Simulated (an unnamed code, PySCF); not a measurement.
Stretching the O5–H6 bond in AlFH4O (SMILES O.[F][AlH2]) (multiplicity 1 held, fragments rigid). Energies count from the point at 0.970 Å.
Geometry at that point (charge 0, multiplicity 1):
```xyz
7

Al     0.4708    -0.5505    -0.0393
H      0.8584    -1.3291     1.2753
H      1.4978    -0.3163    -1.2250
F     -1.1562    -0.6343    -0.4752
O      0.2374     1.3678     0.5377
H     -0.7060     1.5620     0.4252
H      0.7352     2.0061     0.0100
```

R- and RO- levels are restricted; in cc, def2 and unpolarised 6-31G sets they are followed outwards from rest. Active spaces are followed from a long bond inwards. Left out are points that failed, MP2 points in a non-variational dive below the minimum, coupled-cluster points behind a sign of a changed root (a jump of the amplitudes, or a one-step jump against full CI or MRCI), small-basis points behind a change of solution, and semi-empirical points at long bonds. Curves can end on different states.

Cores are frozen in the correlated methods. Rows in 6-31G* carry no dispersion term and start afresh at each structure (6-31G* with six Cartesian d functions).

Programs: the unnamed code with Gaussian orbitals; PySCF for 6-31G* rows. Values without a source in brackets are computed.

Energies in eV.

```json
[
 {"R (Å)": "0.776", "R-B3LYP/6-31G*": "1.60", "R-MP2/cc-pV(T+d)Z": "1.49", "R-SCS-MP2/cc-pV(T+d)Z": "1.48", "FIC-MRCISD+Q on CASSCF(4,3)/cc-pV(T+d)Z": "1.46"},
 {"R (Å)": "0.873", "R-B3LYP/6-31G*": "0.32", "R-MP2/cc-pV(T+d)Z": "0.28", "R-SCS-MP2/cc-pV(T+d)Z": "0.28", "FIC-MRCISD+Q on CASSCF(4,3)/cc-pV(T+d)Z": "0.27"},
 {"R (Å)": "0.970", "R-B3LYP/6-31G*": "0.00", "R-MP2/cc-pV(T+d)Z": "0.00", "R-SCS-MP2/cc-pV(T+d)Z": "0.00", "FIC-MRCISD+Q on CASSCF(4,3)/cc-pV(T+d)Z": "0.00"},
 {"R (Å)": "1.067", "R-B3LYP/6-31G*": "0.17", "R-MP2/cc-pV(T+d)Z": "0.21", "R-SCS-MP2/cc-pV(T+d)Z": "0.21", "FIC-MRCISD+Q on CASSCF(4,3)/cc-pV(T+d)Z": "0.22"},
 {"R (Å)": "1.164", "R-B3LYP/6-31G*": "0.58", "R-MP2/cc-pV(T+d)Z": "0.66", "R-SCS-MP2/cc-pV(T+d)Z": "0.66", "FIC-MRCISD+Q on CASSCF(4,3)/cc-pV(T+d)Z": "[?]"},
 {"R (Å)": "1.309", "R-B3LYP/6-31G*": "1.38", "R-MP2/cc-pV(T+d)Z": "1.52", "R-SCS-MP2/cc-pV(T+d)Z": "1.52", "FIC-MRCISD+Q on CASSCF(4,3)/cc-pV(T+d)Z": "1.53"},
 {"R (Å)": "1.455", "R-B3LYP/6-31G*": "2.21", "R-MP2/cc-pV(T+d)Z": "2.41", "R-SCS-MP2/cc-pV(T+d)Z": "2.40", "FIC-MRCISD+Q on CASSCF(4,3)/cc-pV(T+d)Z": "2.42"},
 {"R (Å)": "1.697", "R-B3LYP/6-31G*": "3.47", "R-MP2/cc-pV(T+d)Z": "3.74", "R-SCS-MP2/cc-pV(T+d)Z": "3.72", "FIC-MRCISD+Q on CASSCF(4,3)/cc-pV(T+d)Z": "[?]"},
 {"R (Å)": "1.939", "R-B3LYP/6-31G*": "4.49", "R-MP2/cc-pV(T+d)Z": "4.80", "R-SCS-MP2/cc-pV(T+d)Z": "4.77", "FIC-MRCISD+Q on CASSCF(4,3)/cc-pV(T+d)Z": "4.64"},
 {"R (Å)": "2.230", "R-B3LYP/6-31G*": "5.42", "R-MP2/cc-pV(T+d)Z": "5.73", "R-SCS-MP2/cc-pV(T+d)Z": "5.67", "FIC-MRCISD+Q on CASSCF(4,3)/cc-pV(T+d)Z": "[?]"},
 {"R (Å)": "2.618", "R-B3LYP/6-31G*": "6.26", "R-MP2/cc-pV(T+d)Z": "6.49", "R-SCS-MP2/cc-pV(T+d)Z": "6.37", "FIC-MRCISD+Q on CASSCF(4,3)/cc-pV(T+d)Z": "5.58"},
 {"R (Å)": "3.103", "R-B3LYP/6-31G*": "left out", "R-MP2/cc-pV(T+d)Z": "6.81", "R-SCS-MP2/cc-pV(T+d)Z": "6.58", "FIC-MRCISD+Q on CASSCF(4,3)/cc-pV(T+d)Z": "5.64"}
]
```

Complete the blanks.


- 1.697, FIC-MRCISD+Q on CASSCF(4,3)/cc-pV(T+d)Z: 3.70
- 2.230, FIC-MRCISD+Q on CASSCF(4,3)/cc-pV(T+d)Z: 5.29
- 1.164, FIC-MRCISD+Q on CASSCF(4,3)/cc-pV(T+d)Z: 0.67

Doubts at one or more of the structures used: a restricted determinant that unrestricted orbitals would lower (R-B3LYP/6-31G*, R-MP2/cc-pV(T+d)Z, R-SCS-MP2/cc-pV(T+d)Z); active orbitals that take no part (FIC-MRCISD+Q on CASSCF(4,3)/cc-pV(T+d)Z).
